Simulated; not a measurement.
`N[SiH](Cl)N[SiH3]` + `CBF` → `CB(F)[SiH3]` + `N[SiH](N)Cl`  (formal exchange of groups at the Si–N bond)

Calculated with an electronic-structure code (gas phase, PBE0-D4/def2-TZVP geometries, no zero-point term in ΔE). CCSD(T)/CBS is the MP2 limit (def2-TZVPP, def2-QZVPP) plus CCSD(T) − MP2 in def2-TZVPP, frozen cores. This one scheme is used for every species. Functionals use def2-TZVPP. B3LYP here is the variant with VWN-RPA as its local correlation; programs differ in this. One conformer a species, not always the lowest.

| species | B3LYP-D4 energy (Eh) |
| --- | --- |
| `N[SiH](Cl)N[SiH3]` | -1153.20828 |
| `CBF` | -165.34565 |
| `CB(F)[SiH3]` | -456.06712 |
| `N[SiH](N)Cl` | -862.45681 |

Question: Work out ΔE.

Answer: ΔE = (-456.06712) + (-862.45681) − (-1153.20828) − (-165.34565) = 0.03000 Eh = +78.8 kJ/mol. CCSD(T)/CBS gives +81.1 kJ/mol.

Largest T1 diagnostic among the species: 0.013.

From PBE to PBE0 (25 % exact exchange), in def2-TZVPP and without D4, ΔE moves by +7.7 kJ/mol. The D4 term adds +6.1 kJ/mol with B3LYP and +3.4 kJ/mol with PBE0; it sums over pairs of atoms, weighted by their polarisabilities, and B3LYP, whose exchange is more repulsive, gets the larger term.

Wall times of runs on species here (7 to 12 atoms): PBE0-D4/def2-TZVPP single point (4 runs), 1.7 to 5.5 s each on 2 to 4 threads; PBE0-D4/def2-TZVP vibrational analysis (3 runs), 48 s to 2.4 min each on 2 threads. They ran on AMD EPYC 7R13 or AMD EPYC 7R43 (where recorded). Some hosts were shared with other jobs. The program was a development build.
